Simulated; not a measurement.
**Nudged elastic band run: CH3AlF2**

input.yaml

```yaml
crystal:
  periodic: [false, false, false]
  atoms:
    - { symbol: F, position_ang: [0.564988, -0.548192, 1.852374] }
    - { symbol: C, position_ang: [0.761646, -0.146972, 0.595685] }
    - { symbol: F, position_ang: [0.072951, -1.264123, -0.335687] }
    - { symbol: Al, position_ang: [-0.710008, 0.515463, -0.571547] }
    - { symbol: H, position_ang: [1.830864, -0.290645, 0.327613] }
    - { symbol: H, position_ang: [-2.162756, 0.559968, 0.078852] }
    - { symbol: H, position_ang: [-0.296485, 1.106401, -1.99299] }
basis:
  gaussian: { orbitals: def2-SVP }
hamiltonian:
  xc: pbe
  dispersion: d4
neb:
  order_check: false
  images: 5
  f_tol: 0.05
  max_iterations: 60
  final_atoms:
    - { symbol: F, position_ang: [0.72848152, 0.69426393, 0.81271667] }
    - { symbol: C, position_ang: [0.55524611, -0.7869231, 0.20714224] }
    - { symbol: F, position_ang: [1.67705949, -1.03593915, -0.46978587] }
    - { symbol: Al, position_ang: [-0.80055684, 0.53968356, -0.39966396] }
    - { symbol: H, position_ang: [0.54952347, -1.38966748, 1.14179433] }
    - { symbol: H, position_ang: [-2.16103321, 0.61419763, 0.4273561] }
    - { symbol: H, position_ang: [-0.48752055, 1.2962846, -1.7652595] }
  initial_path:
    images:
      - { positions_ang: [[0.564988, -0.548192, 1.852374], [0.761646, -0.146972, 0.595685], [0.072951, -1.264123, -0.335687], [-0.710008, 0.515463, -0.571547], [1.830864, -0.290645, 0.327613], [-2.162756, 0.559968, 0.078852], [-0.296485, 1.106401, -1.99299]] }
      - { positions_ang: [[0.5149441, -0.59072129, 1.85355222], [0.7623204, -0.05699177, 0.6541719], [0.65284203, -1.0047171, -0.18325638], [-0.69869547, 0.46913369, -0.54965302], [1.31554071, -0.5826901, 0.07828271], [-2.1634636, 0.63034359, 0.07383221], [-0.32228818, 1.06754298, -1.97262964]] }
      - { positions_ang: [[0.46490021, -0.63325058, 1.85473043], [0.76299479, 0.03298846, 0.71265881], [1.23273307, -0.7453112, -0.03082575], [-0.68738294, 0.42280439, -0.52775904], [0.80021742, -0.87473519, -0.17104757], [-2.16417119, 0.70071917, 0.06881241], [-0.34809136, 1.02868495, -1.95226928]] }
      - { positions_ang: [[0.41485631, -0.67577986, 1.85590865], [0.76366919, 0.12296868, 0.77114571], [1.8126241, -0.4859053, 0.12160487], [-0.67607041, 0.37647508, -0.50586507], [0.28489413, -1.16678029, -0.42037786], [-2.16487879, 0.77109476, 0.06379262], [-0.37389453, 0.98982693, -1.93190892]] }
      - { positions_ang: [[0.51939805, -0.2190986, 1.50817799], [0.69419483, -0.18032858, 0.58314455], [1.7674359, -0.66924992, -0.07552537], [-0.71756589, 0.43087791, -0.4704647], [0.37310391, -1.24107602, 0.1003462], [-2.16359693, 0.71879572, 0.18498044], [-0.41176987, 1.09197948, -1.87635911]] }
      - { positions_ang: [[0.62393979, 0.23758267, 1.16044733], [0.62472047, -0.48362584, 0.39514339], [1.7222477, -0.85259453, -0.27265562], [-0.75906136, 0.48528074, -0.43506433], [0.46131369, -1.31537175, 0.62107027], [-2.16231507, 0.66649667, 0.30616827], [-0.44964521, 1.19413204, -1.82080931]] }
      - { positions_ang: [[0.72848152, 0.69426393, 0.81271667], [0.55524611, -0.7869231, 0.20714224], [1.67705949, -1.03593915, -0.46978587], [-0.80055684, 0.53968356, -0.39966396], [0.54952347, -1.38966748, 1.14179433], [-2.16103321, 0.61419763, 0.4273561], [-0.48752055, 1.2962846, -1.7652595]] }
```

Run as:

```bash
$ dft run input.yaml --threads 1 --pin off --max-ram 2048MiB --backend cpu --events-out ev --progress --plain --runs-dir out
```

Output, in part (warnings, iteration lines):

```
NEB end point (image 0): max|allowed force component| = 1.887e-2 eV/Å (the criterion of neb.relax_end_points is 1.000e-2)
NEB end point (image 6): max|allowed force component| = 5.012e-3 eV/Å (the criterion of neb.relax_end_points is 1.000e-2)
NEB iter   1: max|band force component| = 6.532e1 eV/Å  barrier→ = 35.1003 eV  barrier← = 35.1003 eV  Δτ_max = 0.2000 Å  (179 SCF iters)
NEB iter   2: max|band force component| = 6.673e1 eV/Å  barrier→ = 30.0409 eV  barrier← = 30.0409 eV  Δτ_max = 0.2000 Å  (164 SCF iters)
NEB iter   3: max|band force component| = 5.460e1 eV/Å  barrier→ = 16.6265 eV  barrier← = 16.6265 eV  Δτ_max = 0.1819 Å  (162 SCF iters)
NEB iter   4: max|band force component| = 2.613e1 eV/Å  barrier→ = 9.7817 eV  barrier← = 9.7817 eV  Δτ_max = 0.1628 Å  (161 SCF iters)
NEB iter   5: max|band force component| = 1.142e1 eV/Å  barrier→ = 6.1895 eV  barrier← = 6.1895 eV  Δτ_max = 0.1855 Å  (147 SCF iters)
NEB iter   6: max|band force component| = 3.507e0 eV/Å  barrier→ = 4.8736 eV  barrier← = 4.8736 eV  Δτ_max = 0.0973 Å  (147 SCF iters)
NEB iter   7: max|band force component| = 2.315e0 eV/Å  barrier→ = 4.7548 eV  barrier← = 4.7548 eV  Δτ_max = 0.0978 Å  (149 SCF iters)
NEB iter   8: max|band force component| = 4.933e0 eV/Å  barrier→ = 5.3201 eV  barrier← = 5.3201 eV  Δτ_max = 0.0499 Å  (149 SCF iters)
NEB iter   9: max|band force component| = 2.912e0 eV/Å  barrier→ = 4.8280 eV  barrier← = 4.8280 eV  Δτ_max = 0.1008 Å  (145 SCF iters)
NEB iter  10: max|band force component| = 1.243e0 eV/Å  barrier→ = 4.3749 eV  barrier← = 4.3749 eV  Δτ_max = 0.0973 Å  (151 SCF iters)
NEB iter  11: max|band force component| = 9.546e-1 eV/Å  barrier→ = 4.1830 eV  barrier← = 4.1830 eV  Δτ_max = 0.1006 Å  (147 SCF iters)
NEB iter  12: max|band force component| = 7.212e-1 eV/Å  barrier→ = 4.0335 eV  barrier← = 4.0335 eV  Δτ_max = 0.1684 Å  (152 SCF iters)
NEB iter  13: max|band force component| = 1.931e0 eV/Å  barrier→ = 3.8958 eV  barrier← = 3.8958 eV  Δτ_max = 0.0825 Å  (157 SCF iters)
NEB iter  14: max|band force component| = 8.688e-1 eV/Å  barrier→ = 3.8099 eV  barrier← = 3.8099 eV  Δτ_max = 0.1691 Å  (158 SCF iters)
NEB iter  15: max|band force component| = 6.230e-1 eV/Å  barrier→ = 3.9516 eV  barrier← = 3.9516 eV  Δτ_max = 0.1598 Å  (148 SCF iters)
NEB iter  16: max|band force component| = 2.293e0 eV/Å  barrier→ = 3.8720 eV  barrier← = 3.8720 eV  Δτ_max = 0.0806 Å  (148 SCF iters)
NEB iter  17: max|band force component| = 6.671e-1 eV/Å  barrier→ = 3.7938 eV  barrier← = 3.7938 eV  Δτ_max = 0.1620 Å  (145 SCF iters)
NEB iter  18: max|band force component| = 2.164e0 eV/Å  barrier→ = 3.7522 eV  barrier← = 3.7522 eV  Δτ_max = 0.0813 Å  (149 SCF iters)
NEB iter  19: max|band force component| = 5.505e-1 eV/Å  barrier→ = 3.6968 eV  barrier← = 3.6968 eV  Δτ_max = 0.1608 Å  (143 SCF iters)
NEB iter  20: max|band force component| = 4.069e-1 eV/Å  barrier→ = 3.6696 eV  barrier← = 3.6696 eV  CI = image 3  Δτ_max = 0.1985 Å  (141 SCF iters)
NEB iter  21: max|band force component| = 4.452e-1 eV/Å  barrier→ = 3.6594 eV  barrier← = 3.6594 eV  CI = image 3  Δτ_max = 0.2000 Å  (152 SCF iters)
NEB iter  22: max|band force component| = 4.673e-1 eV/Å  barrier→ = 3.5951 eV  barrier← = 3.5951 eV  CI = image 3  Δτ_max = 0.1020 Å  (155 SCF iters)
NEB iter  23: max|band force component| = 7.425e-1 eV/Å  barrier→ = 3.5734 eV  barrier← = 3.5734 eV  CI = image 3  Δτ_max = 0.0498 Å  (143 SCF iters)
NEB iter  24: max|band force component| = 4.386e-1 eV/Å  barrier→ = 3.5788 eV  barrier← = 3.5788 eV  CI = image 3  Δτ_max = 0.0501 Å  (131 SCF iters)
NEB iter  25: max|band force component| = 1.980e-1 eV/Å  barrier→ = 3.5869 eV  barrier← = 3.5869 eV  CI = image 3  Δτ_max = 0.0998 Å  (146 SCF iters)
NEB iter  26: max|band force component| = 1.296e-1 eV/Å  barrier→ = 3.5996 eV  barrier← = 3.5996 eV  CI = image 3  Δτ_max = 0.1001 Å  (145 SCF iters)
NEB iter  27: max|band force component| = 2.079e-1 eV/Å  barrier→ = 3.6084 eV  barrier← = 3.6084 eV  CI = image 3  Δτ_max = 0.0500 Å  (143 SCF iters)
NEB iter  28: max|band force component| = 1.908e-1 eV/Å  barrier→ = 3.6115 eV  barrier← = 3.6115 eV  CI = image 3  Δτ_max = 0.1000 Å  (146 SCF iters)
NEB iter  29: max|band force component| = 3.369e-1 eV/Å  barrier→ = 3.6166 eV  barrier← = 3.6166 eV  CI = image 3  Δτ_max = 0.1000 Å  (144 SCF iters)
NEB iter  30: max|band force component| = 5.200e-1 eV/Å  barrier→ = 3.6253 eV  barrier← = 3.6253 eV  CI = image 3  Δτ_max = 0.0998 Å  (147 SCF iters)
NEB iter  31: max|band force component| = 3.393e-1 eV/Å  barrier→ = 3.6322 eV  barrier← = 3.6322 eV  CI = image 3  Δτ_max = 0.1979 Å  (137 SCF iters)
NEB iter  32: max|band force component| = 3.927e-1 eV/Å  barrier→ = 3.6573 eV  barrier← = 3.6573 eV  CI = image 3  Δτ_max = 0.0996 Å  (150 SCF iters)
NEB iter  33: max|band force component| = 2.948e-1 eV/Å  barrier→ = 3.6627 eV  barrier← = 3.6627 eV  CI = image 3  Δτ_max = 0.1000 Å  (140 SCF iters)
NEB iter  34: max|band force component| = 2.491e-1 eV/Å  barrier→ = 3.6607 eV  barrier← = 3.6607 eV  CI = image 3  Δτ_max = 0.0999 Å  (145 SCF iters)
NEB iter  35: max|band force component| = 1.115e-1 eV/Å  barrier→ = 3.6491 eV  barrier← = 3.6491 eV  CI = image 3  Δτ_max = 0.2000 Å  (146 SCF iters)
NEB iter  36: max|band force component| = 3.121e-1 eV/Å  barrier→ = 3.6578 eV  barrier← = 3.6578 eV  CI = image 3  Δτ_max = 0.1000 Å  (149 SCF iters)
NEB iter  37: max|band force component| = 2.537e-1 eV/Å  barrier→ = 3.6456 eV  barrier← = 3.6456 eV  CI = image 3  Δτ_max = 0.1007 Å  (142 SCF iters)
NEB iter  38: max|band force component| = 2.215e-1 eV/Å  barrier→ = 3.6336 eV  barrier← = 3.6336 eV  CI = image 3  Δτ_max = 0.1004 Å  (149 SCF iters)
NEB iter  39: max|band force component| = 2.989e-1 eV/Å  barrier→ = 3.6346 eV  barrier← = 3.6346 eV  CI = image 3  Δτ_max = 0.0500 Å  (146 SCF iters)
NEB iter  40: max|band force component| = 1.197e-1 eV/Å  barrier→ = 3.6360 eV  barrier← = 3.6360 eV  CI = image 3  Δτ_max = 0.0995 Å  (146 SCF iters)
NEB iter  41: max|band force component| = 2.000e-1 eV/Å  barrier→ = 3.6271 eV  barrier← = 3.6271 eV  CI = image 3  Δτ_max = 0.0499 Å  (145 SCF iters)
NEB iter  42: max|band force component| = 1.108e-1 eV/Å  barrier→ = 3.6223 eV  barrier← = 3.6223 eV  CI = image 3  Δτ_max = 0.0499 Å  (138 SCF iters)
NEB iter  43: max|band force component| = 1.012e-1 eV/Å  barrier→ = 3.6173 eV  barrier← = 3.6173 eV  CI = image 3  Δτ_max = 0.0499 Å  (139 SCF iters)
NEB iter  44: max|band force component| = 1.311e-1 eV/Å  barrier→ = 3.6120 eV  barrier← = 3.6120 eV  CI = image 3  Δτ_max = 0.0250 Å  (147 SCF iters)
NEB iter  45: max|band force component| = 1.024e-1 eV/Å  barrier→ = 3.6094 eV  barrier← = 3.6094 eV  CI = image 3  Δτ_max = 0.0250 Å  (149 SCF iters)
NEB iter  46: max|band force component| = 7.410e-2 eV/Å  barrier→ = 3.6123 eV  barrier← = 3.6123 eV  CI = image 3  Δτ_max = 0.0125 Å  (145 SCF iters)
NEB iter  47: max|band force component| = 6.794e-2 eV/Å  barrier→ = 3.6135 eV  barrier← = 3.6135 eV  CI = image 3  Δτ_max = 0.0250 Å  (135 SCF iters)
NEB iter  48: max|band force component| = 7.007e-2 eV/Å  barrier→ = 3.6161 eV  barrier← = 3.6161 eV  CI = image 3  Δτ_max = 0.0499 Å  (147 SCF iters)
NEB iter  49: max|band force component| = 7.108e-2 eV/Å  barrier→ = 3.6110 eV  barrier← = 3.6110 eV  CI = image 3  Δτ_max = 0.1000 Å  (144 SCF iters)
NEB iter  50: max|band force component| = 8.495e-2 eV/Å  barrier→ = 3.6210 eV  barrier← = 3.6210 eV  CI = image 3  Δτ_max = 0.0998 Å  (142 SCF iters)
NEB iter  51: max|band force component| = 6.262e-1 eV/Å  barrier→ = 3.6348 eV  barrier← = 3.6348 eV  CI = image 3  Δτ_max = 0.0500 Å  (144 SCF iters)
NEB iter  52: max|band force component| = 6.090e-1 eV/Å  barrier→ = 3.6391 eV  barrier← = 3.6391 eV  CI = image 3  Δτ_max = 0.0996 Å  (140 SCF iters)
NEB iter  53: max|band force component| = 3.152e-1 eV/Å  barrier→ = 3.6433 eV  barrier← = 3.6433 eV  CI = image 3  Δτ_max = 0.1960 Å  (146 SCF iters)
NEB iter  54: max|band force component| = 1.434e-1 eV/Å  barrier→ = 3.6583 eV  barrier← = 3.6583 eV  CI = image 3  Δτ_max = 0.1988 Å  (150 SCF iters)
NEB iter  55: max|band force component| = 2.628e-1 eV/Å  barrier→ = 3.6652 eV  barrier← = 3.6652 eV  CI = image 3  Δτ_max = 0.1000 Å  (149 SCF iters)
NEB iter  56: max|band force component| = 2.665e-1 eV/Å  barrier→ = 3.6524 eV  barrier← = 3.6524 eV  CI = image 3  Δτ_max = 0.1007 Å  (144 SCF iters)
NEB iter  57: max|band force component| = 1.604e-1 eV/Å  barrier→ = 3.6499 eV  barrier← = 3.6499 eV  CI = image 3  Δτ_max = 0.0995 Å  (143 SCF iters)
NEB iter  58: max|band force component| = 1.787e-1 eV/Å  barrier→ = 3.6423 eV  barrier← = 3.6423 eV  CI = image 3  Δτ_max = 0.0499 Å  (147 SCF iters)
NEB iter  59: max|band force component| = 2.125e-1 eV/Å  barrier→ = 3.6459 eV  barrier← = 3.6459 eV  CI = image 3  Δτ_max = 0.0499 Å  (147 SCF iters)
NEB iter  60: max|band force component| = 9.014e-2 eV/Å  barrier→ = 3.6489 eV  barrier← = 3.6489 eV  CI = image 3  Δτ_max = 0.0250 Å  (145 SCF iters)
Error: NEB band did not converge after 60 iterations: max|band force component| = 9.01e-2 eV/Å (threshold 5.0e-2); raise `neb.max_iterations` in a new run, which can start from the last band evaluated (`neb.initial_path`, with `crystal.atoms` and `neb.final_atoms` set to its first and last images), …
```

It did not converge within its limit. The band didn't meet its force threshold, so its energies are provisional: the largest band force was still 0.09 eV/Å, and over the last iterations the top stayed at 3.65 eV. The orbitals stay closed-shell, which can raise the energy where a bond breaks towards radicals; this wasn't checked here.

Final band (atoms are numbered from 1 in the order of the input):

```
image  path coordinate (Å)  energy (kcal/mol)  F3–Al4 (Å)  F1–Al4 (Å)
    0                 0.00                0.0        1.96        2.94
    1                 1.40                8.8        2.85        2.92
    2                 2.79               82.0        3.18        3.06
    3                 4.19               84.1        3.10        3.11
    4                 5.42               32.8        2.91        2.97
    5                 6.64                3.6        2.82        2.71
    6                 7.87                0.0        2.94        1.96
```

Run time: 9.2 min on 1 thread of Intel(R) Xeon(R) Platinum 8375C CPU @ 2.90GHz (Ice Lake), with other jobs on the host, peak memory 0.15 GiB.
